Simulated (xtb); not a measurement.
xtb input:

```bash
xtb mol.xyz --gfn 1 --sp --chrg -1 --uhf 1
```
mol.xyz:
```
3

Zn    -0.87174467    -0.03615657     0.06869628
Br     0.19900499     1.69683935    -1.36015227
Br     0.54820473    -1.66584801     1.30126975
```

Q: What final total energy does it print?

A: -8.83377 Eh (GFN1-xTB).
